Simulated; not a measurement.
Reactions of CH$_{4}$MgO (`[CH3][Mg][OH]`).

Computed with an electronic-structure code on PBE0-D4/def2-TZVP structures; ΔE is electronic, products minus reactants. CCSD(T)/CBS adds triple-zeta CCSD(T) − MP2 to the extrapolated MP2 energy (def2 sets, frozen cores). This one scheme is used for every species. Functionals use def2-TZVPP. No spin–orbit coupling; open shells (•) take unrestricted orbitals. For Mg outer-core shells are correlated without core-valence functions, which leaves a few kJ/mol of doubt a bond. One conformer a species, not always the lowest.

| reaction | CCSD(T)/CBS(def2) (eV) |
| --- | --- |
| `[CH3][Mg][OH]` + H₂O → `[OH][Mg][OH]` + CH₄ | ? |
| `[CH3][Mg][OH]` + `[SiH3]N[SiH3]` → `[OH][Mg][N]([SiH3])[SiH3]` + CH₄ | -1.18 |
| `[CH3][Mg][OH]` + HCl → `[CH3][Mg][Cl]` + H₂O | -0.87 |
| `[CH3][Mg][OH]` + HCl → `[OH][Mg][Cl]` + CH₄ | -2.21 |
| `[CH3][Mg][OH]` + `O[SiH3]` → `[CH3][Mg][O][SiH3]` + H₂O | -0.45 |
| `[CH3][Mg][OH]` → `[CH3][Mg]`• + `[OH]`• | ? |

Fill in the missing values. (Best estimate.)

The calculation gave: `[CH3][Mg][OH]` + H₂O → `[OH][Mg][OH]` + CH₄: -1.34 eV; `[CH3][Mg][OH]` → `[CH3][Mg]`• + `[OH]`•: +5.13 eV.

Largest T1 diagnostic: 0.011, for `[CH3][Mg]`•.

Wall times of runs on species here (2 to 12 atoms): PBE0-D4/def2-TZVPP single point (13 runs), 0.2 to 4.3 s each; PBE0-D4/def2-TZVP vibrational analysis (13 runs), 0.8 s to 2.8 min each. They ran on 2 to 4 threads of various AMD EPYC, Arm Neoverse and Intel Xeon processors (where recorded). Some hosts were shared, so the times are rough. The program was a development build.
